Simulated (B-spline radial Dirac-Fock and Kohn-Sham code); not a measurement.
# X-ray emission lines of Ts

System: neutral tennessine, configuration 1s2 2s2 2p6 3s2 3p6 3d10 4s2 4p6 4d10 4f14 5s2 5p6 5d10 5f14 6s2 6p6 6d10 7s2 7p5 (predicted ground configuration).

Method: Dirac-Fock (average of configuration) total-energy differences with a finite nucleus, the Breit interaction including its frequency dependence, and self-energy and vacuum-polarisation corrections. Computed with a B-spline atomic structure program. A line energy is the difference of two single-hole energies; the list is a selection of electric-dipole transitions between resolved j subshells. Correlation energy is missing from these numbers.

| line | energy (eV) | wavelength (Å) |
| --- | --- | --- |
| Kβ2' | 213021.5 | 0.058203 |
| Kβ2'' | 212034.4 | 0.058474 |
| Kβ1 | 207036.1 | 0.059885 |
| Kβ3 | 203643.9 | 0.060883 |
| Kα1 | 185262.2 | 0.066924 |
| Kα2 | 171433.2 | 0.072322 |
| Lγ4 | 44449.9 | 0.27893 |
| Lγ6 | 43569.7 | 0.28457 |
| Lγ3 | 42653.7 | 0.29068 |
| Lγ1 | 42008.8 | 0.29514 |
| Lγ2 | 41666.6 | 0.29756 |
| Lγ5 | 40331.4 | 0.30741 |
| Lβ3 | 36668.3 | 0.33812 |
| Lβ1 | 36451.1 | 0.34014 |
| Lβ4 | 33276.1 | 0.37259 |
| Lη | 31673.0 | 0.39145 |
| Lβ5 | 29780.8 | 0.41632 |
| Lβ7 | 29141.3 | 0.42546 |
| Lβ2 | 28331.1 | 0.43763 |
| Lβ15 | 28179.8 | 0.43998 |
| Lβ6 | 26502.4 | 0.46782 |
| Lα1 | 23161.9 | 0.53529 |
| Lα2 | 22622.1 | 0.54807 |
| Lℓ | 17844.0 | 0.69482 |
| Mγ | 6557.2 | 1.8908 |
| Mβ | 6259.9 | 1.9806 |
| Mα1 | 5764.2 | 2.1509 |
| Mα2 | 5720.1 | 2.1675 |
| Mζ1 | 4597.4 | 2.6969 |
| Mζ2 | 4150.1 | 2.9875 |
